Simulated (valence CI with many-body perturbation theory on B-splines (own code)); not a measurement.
**E1 transitions of Mt77+**

Calculated by configuration interaction combined with many-body perturbation theory (CI+MBPT): four valence electrons over a frozen Dirac-Fock core [Ar] 3d10, radial functions for each j: 11 s, 11 p, 9 d, 7 f, 5 g, 2 h, 1 i, with the one-electron correlation potential Σ1 (screened to all orders), the two-electron term Σ2, the three-electron term Σ3, Breit, model QED; selected single and double excitations, second order for the rest (own B-spline code, finite nucleus).

The last digits are not significant, and no measured levels were compared; by estimate large intervals hold to a few tenths of a per cent, small ones and those within an open d or f shell to about a per cent.

Lines 1 to 50 of 254 in falling wavelength, among levels below 173.07 Ry, chosen from the strongest by gf and those to the six lowest levels. Wavelengths and rates use the calculated energies. Electric multipoles are in the length gauge, E1 and E2 with the static RPA response of the core. Weak lines are less certain than strong ones. Lines between different terms over intervals too small for the method are left out, as are lines whose strength nearly cancels. The highest levels of a list are the least certain.

Levels are named by their leading jj configuration (3d3/2^4 stands for four electrons in 3d with j = 3/2), which in mixed levels can hold well under half, so a name can repeat and another be missing. Letters in brackets count levels of one name in rising energy.

| λ vac (Å) | Upper | Lower | A (s⁻¹) | S (a.u.) with core polarisation | S without |
| --- | --- | --- | --- | --- | --- |
| 75.29 | (4s 4p1/2 4p3/2 4d3/2) J=3 [a] | (4s^2 4p3/2 4d3/2) J=2 | 1.35e+10 | 1.99e-02 | 2.09e-02 |
| 69.99 | (4s 4p1/2^2 4d3/2) J=2 | (4s^2 4p1/2 4d3/2) J=1 | 3.16e+10 | 2.67e-02 | 2.81e-02 |
| 69.75 | (4s 4p1/2 4p3/2 4d3/2) J=4 | (4s^2 4p3/2 4d3/2) J=3 | 3.57e+10 | 5.37e-02 | 5.65e-02 |
| 68.60 | (4p1/2^2 4p3/2 4d3/2) J=3 | (4s 4p1/2 4p3/2 4d3/2) J=2 [d] | 2.29e+10 | 2.55e-02 | 2.68e-02 |
| 66.93 | (4s 4p1/2 4p3/2 4d5/2) J=4 [b] | (4s^2 4p3/2 4d5/2) J=3 | 1.39e+10 | 1.86e-02 | 1.95e-02 |
| 64.64 | (4s 4p1/2 4p3/2 4d3/2) J=2 [b] | (4s^2 4p3/2 4d3/2) J=2 | 3.63e+10 | 2.42e-02 | 2.54e-02 |
| 64.52 | (4s 4p1/2 4p3/2 4d5/2) J=5 | (4s^2 4p3/2 4d5/2) J=4 | 4.78e+10 | 6.98e-02 | 7.33e-02 |
| 63.59 | (4s 4p1/2^2 4p3/2) J=2 | (4s^2 4p1/2 4p3/2) J=2 | 4.22e+10 | 2.68e-02 | 2.81e-02 |
| 63.36 | (4s 4p1/2 4p3/2 4d5/2) J=4 [c] | (4s^2 4p3/2 4d5/2) J=3 | 3.62e+10 | 4.09e-02 | 4.30e-02 |
| 63.35 | (4s 4p1/2 4p3/2^2) J=3 | (4s^2 4p3/2^2) J=2 | 4.70e+10 | 4.13e-02 | 4.33e-02 |
| 63.25 | (4s 4p1/2^2 4f5/2) J=3 | (4s^2 4p1/2 4f5/2) J=2 | 6.15e+10 | 5.38e-02 | 5.64e-02 |
| 63.04 | (4s 4p1/2 4p3/2 4d3/2) J=3 [b] | (4s^2 4p3/2 4d3/2) J=2 | 2.51e+10 | 2.17e-02 | 2.28e-02 |
| 62.91 | (4s 4p1/2^2 4d5/2) J=3 | (4s^2 4p1/2 4d5/2) J=3 | 4.23e+10 | 3.64e-02 | 3.82e-02 |
| 62.73 | (4s 4p1/2 4p3/2 4d3/2) J=2 [c] | (4s^2 4p3/2 4d3/2) J=1 | 2.77e+10 | 1.69e-02 | 1.77e-02 |
| 62.37 | (4s 4p1/2 4p3/2 4d3/2) J=1 [c] | (4s^2 4p3/2 4d3/2) J=1 | 5.84e+10 | 2.10e-02 | 2.20e-02 |
| 62.35 | (4p1/2^2 4p3/2 4d3/2) J=2 | (4s 4p1/2 4p3/2 4d3/2) J=3 [b] | 3.40e+10 | 2.04e-02 | 2.14e-02 |
| 62.21 | (4s 4p1/2 4p3/2 4d5/2) J=3 [b] | (4s^2 4p3/2 4d5/2) J=2 | 3.88e+10 | 3.23e-02 | 3.39e-02 |
| 62.16 | (4s 4p1/2^2 4d5/2) J=3 | (4s^2 4p1/2 4d5/2) J=2 | 5.77e+10 | 4.79e-02 | 5.03e-02 |
| 62.02 | (4p1/2^2 4p3/2^2) J=2 | (4s 4p1/2 4p3/2^2) J=2 [b] | 4.00e+10 | 2.35e-02 | 2.47e-02 |
| 61.85 | (4s 4p1/2^2 4f7/2) J=4 | (4s^2 4p1/2 4f7/2) J=4 | 4.78e+10 | 5.02e-02 | 5.27e-02 |
| 61.85 | (4s 4p1/2 4p3/2 4d3/2) J=3 [c] | (4s^2 4p3/2 4d3/2) J=3 | 6.31e+10 | 5.16e-02 | 5.41e-02 |
| 61.62 | (4s 4p1/2^2 4f7/2) J=4 | (4s^2 4p1/2 4f7/2) J=3 | 8.38e+10 | 8.71e-02 | 9.12e-02 |
| 61.46 | (4s 4p1/2^2 4p3/2) J=2 | (4s^2 4p1/2 4p3/2) J=1 | 4.68e+10 | 2.68e-02 | 2.81e-02 |
| 61.43 | (4s 4p1/2 4p3/2 4d5/2) J=1 [c] | (4s^2 4p3/2 4d5/2) J=1 | 5.70e+10 | 1.96e-02 | 2.05e-02 |
| 60.97 | (4p1/2^2 4p3/2 4d3/2) J=0 | (4s 4p1/2 4p3/2 4d3/2) J=1 [b] | 1.38e+11 | 1.54e-02 | 1.62e-02 |
| 60.86 | (4p1/2^2 4p3/2 4d3/2) J=2 | (4s 4p1/2 4p3/2 4d3/2) J=2 [b] | 4.97e+10 | 2.77e-02 | 2.90e-02 |
| 60.79 | (4s 4p1/2^2 4d3/2) J=1 | (4s^2 4p1/2 4d3/2) J=2 | 9.37e+10 | 3.12e-02 | 3.27e-02 |
| 60.76 | (4s 4p1/2 4p3/2 4d5/2) J=2 [c] | (4s^2 4p3/2 4d5/2) J=1 | 5.94e+10 | 3.29e-02 | 3.45e-02 |
| 60.72 | (4p1/2^2 4p3/2 4d3/2) J=1 | (4s 4p1/2 4p3/2 4d3/2) J=1 [c] | 7.27e+10 | 2.41e-02 | 2.53e-02 |
| 60.62 | (4s 4p1/2^2 4f5/2) J=2 | (4s^2 4p1/2 4f5/2) J=3 | 9.61e+10 | 5.28e-02 | 5.54e-02 |
| 60.39 | (4p1/2^2 4p3/2 4d3/2) J=1 | (4s 4p1/2 4p3/2 4d3/2) J=2 [c] | 5.93e+10 | 1.93e-02 | 2.03e-02 |
| 60.37 | (4p1/2^2 4p3/2 4d3/2) J=3 | (4s 4p1/2 4p3/2 4d3/2) J=3 [c] | 7.73e+10 | 5.88e-02 | 6.17e-02 |
| 60.28 | (4s 4p1/2 4p3/2 4d5/2) J=2 [b] | (4s^2 4p3/2 4d5/2) J=2 | 5.09e+10 | 2.75e-02 | 2.89e-02 |
| 59.82 | (4s 4p1/2^2 4f7/2) J=3 | (4s^2 4p1/2 4f7/2) J=4 | 9.28e+10 | 6.86e-02 | 7.20e-02 |
| 59.77 | (4s 4p1/2^2 4f5/2) J=3 | (4s^2 4p1/2 4f5/2) J=3 | 5.71e+10 | 4.21e-02 | 4.42e-02 |
| 59.60 | (4s 4p1/2^2 4f7/2) J=3 | (4s^2 4p1/2 4f7/2) J=3 | 2.83e+10 | 2.07e-02 | 2.17e-02 |
| 58.75 | (4s 4p1/2^2 4d5/2) J=2 | (4s^2 4p1/2 4d5/2) J=3 | 1.03e+11 | 5.14e-02 | 5.39e-02 |
| 58.67 | (4s 4p1/2^2 4d3/2) J=2 | (4s^2 4p1/2 4d3/2) J=2 | 6.89e+10 | 3.43e-02 | 3.60e-02 |
| 58.42 | (4s 4p1/2 4p3/2 4d5/2) J=3 [d] | (4s^2 4p3/2 4d5/2) J=3 | 6.00e+10 | 4.13e-02 | 4.34e-02 |
| 57.96 | (4s 4p1/2 4p3/2 4d5/2) J=4 [b] | (4s^2 4p3/2 4d5/2) J=4 | 3.73e+10 | 3.23e-02 | 3.38e-02 |
| 57.65 | (4s 4p1/2 4p3/2 4d5/2) J=2 [d] | (4s^2 4p3/2 4d5/2) J=3 | 7.88e+10 | 3.73e-02 | 3.91e-02 |
| 56.73 | (4s 4p1/2 4p3/2^2) J=1 [a] | (4s^2 4p3/2^2) J=2 | 5.17e+10 | 1.40e-02 | 1.47e-02 |
| 56.71 | (4s 4p1/2^2 4p3/2) J=1 | (4s^2 4p1/2 4p3/2) J=2 | 1.26e+11 | 3.39e-02 | 3.55e-02 |
| 56.44 | (4s 4p1/2 4p3/2^2) J=2 [b] | (4s^2 4p3/2^2) J=2 | 7.42e+10 | 3.29e-02 | 3.45e-02 |
| 56.10 | (4s 4p1/2 4p3/2 4d5/2) J=3 [c] | (4s^2 4p3/2 4d5/2) J=4 | 7.91e+10 | 4.82e-02 | 5.06e-02 |
| 55.38 | (4p1/2^2 4p3/2^2) J=2 | (4s 4p1/2 4p3/2^2) J=3 | 1.38e+11 | 5.78e-02 | 6.06e-02 |
| 55.26 | (4s 4p1/2 4p3/2 4d5/2) J=4 [c] | (4s^2 4p3/2 4d5/2) J=4 | 3.23e+10 | 2.42e-02 | 2.53e-02 |
| 55.11 | (4s 4p1/2 4p3/2 4d3/2) J=1 [d] | (4s^2 4p3/2 4d3/2) J=2 | 6.14e+10 | 1.52e-02 | 1.59e-02 |
| 55.08 | (4s 4p1/2 4p3/2 4d3/2) J=2 [d] | (4s^2 4p3/2 4d3/2) J=3 | 8.74e+10 | 3.61e-02 | 3.78e-02 |
| 55.02 | (4s 4p1/2^2 4p3/2) J=1 | (4s^2 4p1/2 4p3/2) J=1 | 3.81e+10 | 9.39e-03 | 9.83e-03 |

Cost: the calculation behind this took 3.5 min on one thread of Arm Neoverse V1. The host was shared with other jobs.
